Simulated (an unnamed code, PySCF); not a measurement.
C5H11Al, singlet, at a GFN2-xTB geometry (such geometries of metal compounds can be far from the true shape), with bond 8-6 at 1.8 times its length. Base run: CASSCF(4,6)/STO-3G (PySCF).

Here is a job for PySCF.
```python
from pyscf import gto, scf, mcscf
import numpy

mol = gto.M(
    atom='''
Al   -0.26164108    0.16165024    0.56009372
C    -0.40693335    0.24359331    2.54505704
H    -0.93590448   -0.62463146    2.95344897
H    -0.95824829    1.12572542    2.88894117
H     0.57053396    0.28212745    3.03908865
C     1.29975723    0.97819582   -0.40840477
C     2.31182566   -0.05363241   -0.93998737
H     2.26610239    2.22703116    0.79002834
H     0.97087674    1.59637745   -1.25754174
H     1.82793987   -0.75713591   -1.61643567
H     2.74133648   -0.62781780   -0.11973234
H     3.12782582    0.42999508   -1.47929011
C    -1.65124014   -0.76423198   -0.51824616
C    -1.58409146   -0.79287687   -1.84978974
H    -2.50738517   -1.26721911   -0.06082658
H    -2.31937922   -1.28047329   -2.47948265
H    -0.76878489   -0.31668153   -2.37855334
''',
    basis='sto-3g',
    verbose=4,
)

mf = scf.RHF(mol)
mf.kernel()
mc = mcscf.CASSCF(mf, 6, 4)
mc.fix_spin_(ss=0.0)
mc.kernel()
occ = numpy.linalg.eigvalsh(mc.fcisolver.make_rdm1(mc.ci, mc.ncas, mc.nelecas))[::-1]
ss = mc.fcisolver.spin_square(mc.ci, mc.ncas, mc.nelecas)[0]
print('natural occupations', occ.round(4), ' <S^2>', round(ss, 4))
```

Programs used: unnamed code, PySCF; a row that names a program was run with it.

Each row names what was changed in the base input (with any setting that the change needs).

| change | ΔE vs base (kcal/mol) | natural occupations | <S^2> of the state |
|---|---|---|---|
| base | 0.000 | 1.88 1.71 0.29 0.12 0.00 0.00 | 0.00 |
| active space = 6 electrons, 6 orbitals | -10.32 | 1.97 1.88 1.72 0.28 0.12 0.03 | 0.00 |
| fix_spin_ = off | 0.000 | 1.88 1.71 0.29 0.12 0.00 0.00 | 0.00 |
| active space = 4 electrons, 3 orbitals | 26.78 | 2.00 1.71 0.29 | 0.00 |
| code = unnamed | 0.011 | - | - |
| conv_tol = 1e-5 | 0.062 | 1.88 1.71 0.29 0.12 0.00 0.00 | 0.00 |
| orbitals = fixed (CASCI); correction = SC-NEVPT2 | -166.7 | 1.88 1.77 0.23 0.12 0.00 0.00 | 0.00 |
| active space = 10 electrons, 9 orbitals | -22.20 | 2.00 1.98 1.97 1.88 1.72 0.28 0.12 0.03 0.02 | 0.00 |
| state_average = 2 states | 0.627 | - | - |
| solver = newton | 0.000 | 1.88 1.71 0.29 0.12 0.00 0.00 | 0.00 |
| start = MP2 natural orbitals | 0.000 | 1.88 1.71 0.29 0.12 0.00 0.00 | 0.00 |

Active orbitals are taken around the Fermi level unless the row says otherwise; CASSCF can end in different local minima, and two programs can end on different orbitals. State-averaged rows give the lowest state.
